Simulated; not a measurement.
Effect of the nuclear size on neutral fermium, [Rn] 5f12 7s2. Method: Dirac Kohn-Sham, BLYP, spin-unpolarised, spherical densities, finite nucleus; open shells fill j = l - 1/2 first; Fermi nuclear charge, rms radius 5.89 fm; computed with a radial shooting solver on a logarithmic mesh with Libxc functionals. The rms radius is varied about that value; shifts are against it.

\begin{tabular}{lrrrrrrrrr}
rms radius (fm) & total energy shift (eV) & density at nucleus (e/bohr^3) & 1s1/2 shift (meV) & 2s1/2 shift (meV) & 6s1/2 shift (meV) & 6p1/2 shift (meV) & 7s1/2 shift (meV) & 5f7/2 shift (meV) & 7p1/2 (empty) shift (meV) \\ \hline
4.7494 & -287 & 1.413e+07 & -108000 & -19900 & -67.5 & -0.653 & -2.87 & 9.33 & 1.64 \\
5.6851 & -51.9 & 1.248e+07 & -19500 & -3600 & -12.2 & -0.123 & -0.519 & 1.69 & 0.296 \\
5.8852 & 0 & 1.218e+07 & 0.000 & 0.000 & 0.000 & 0.000 & 0.000 & 0.000 & 0.000 \\
6.2854 & 105 & 1.164e+07 & 39700 & 7310 & 24.8 & 0.256 & 1.05 & -3.43 & -0.601 \\
6.868 & 263 & 1.094e+07 & 98900 & 18200 & 61.7 & 0.653 & 2.62 & -8.54 & -1.50 \\
\end{tabular}

Slopes of the eigenvalues against <r^2> in GHz/fm^2, as finite differences over the two radii next to the reference (eigenvalue slopes, not the field-shift constants of lines): 1s1/2 1990000, 2s1/2 367000, 6s1/2 1240, 6p1/2 12.8, 7s1/2 52.9, 5f7/2 -172, 7p1/2 (empty) -30.2.

Run times: 5 timed runs behind this took 0.17 s of wall time each, on one thread (processor not recorded).
